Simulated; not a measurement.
The seaborgium ion Sg2+ inside a hard spherical wall (all orbitals vanish at R), configuration held at [Rn] 5f14 6d3 7s1 and not refilled when levels cross. Calculated with a radial shooting solver on a logarithmic mesh with Libxc functionals: scalar-relativistic Kohn-Sham, LDA (Slater exchange, Perdew-Wang correlation), spin-polarised, spherical densities, finite nucleus; open shells are filled with parallel spins first (spin-orbit coupling, left out, can overturn this in heavy ions); Fermi nuclear charge, rms radius 5.97 fm (estimated from 0.836 A^(1/3) + 0.57 fm). Eigenvalues in eV for spin up, with the zero of energy where the potential of the charges vanishes at infinity; a dash marks a level that is unbound or too diffuse for the functional's potential to be trusted. A positive occupied level is held by the wall or, in an anion where self-interaction has pushed it up, behind a barrier. The pressure on the wall is -dE/dV.

| R (bohr) | E (hartree) | kinetic (hartree) | e(6p) | e(5f) | e(7s) | e(6d) | e(7p, empty) | e(7d, empty) | pressure (GPa) |
|---|---|---|---|---|---|---|---|---|---|
| free | -40434.4149 | 51202.381 | -59.180 | -48.145 | -22.945 | -21.333 | -13.929 | -6.581 | 0 |
| 20 | -40434.4149 | 51202.381 | -59.180 | -48.145 | -22.945 | -21.333 | -13.929 | -6.581 | < 0.0001 |
| 15 | -40434.4149 | 51202.381 | -59.180 | -48.145 | -22.945 | -21.333 | -13.929 | -6.579 | < 0.0001 |
| 8 | -40434.4148 | 51202.383 | -59.175 | -48.140 | -22.941 | -21.329 | -13.886 | -5.723 | 0.00647 |
| 5 | -40434.3796 | 51202.698 | -58.457 | -47.353 | -22.006 | -20.622 | -11.156 | 3.280 | 6.14 |
| 4 | -40434.1948 | 51203.865 | -56.545 | -45.184 | -18.453 | -18.371 | -3.849 | 17.952 | 58.4 |
| 2.5 | -40430.1581 | 51223.635 | -40.034 | -27.241 | 29.046 | 6.630 | 68.569 | 120.27 | 3640 |
| 2 | -40419.7792 | 51269.304 | -10.814 | -1.341 | 112.98 | 49.636 | 177.39 | 252.50 | 22900 |

Cost: 8 timed runs behind this took 0.31 to 0.36 s of wall time each (median 0.34 s), on one thread (processor not recorded).
